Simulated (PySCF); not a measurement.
Ga (SMILES [Ga]), doublet.

Input for PySCF:
```python
from pyscf import gto, scf, dft

mol = gto.M(
    atom='''
Ga    0.00000000    0.00000000    0.00000000
''',
    basis='cc-pvdz',
    spin=1,
    verbose=4,
)

mf = dft.UKS(mol)
mf.xc = 'camb3lyp'
mf.kernel()
```

Question: What does this run give for the number of basis functions, <S^2>, dipole moment, total energy?

Answer: 
```json
{
  "number_of_basis_functions": "27",
  "<S^2>": "0.753",
  "dipole_moment": "0.00 D",
  "total_energy": "-1924.894949 Ha"
}
```

These values belong to the state on which the SCF converged, which isn't shown to be the lowest.
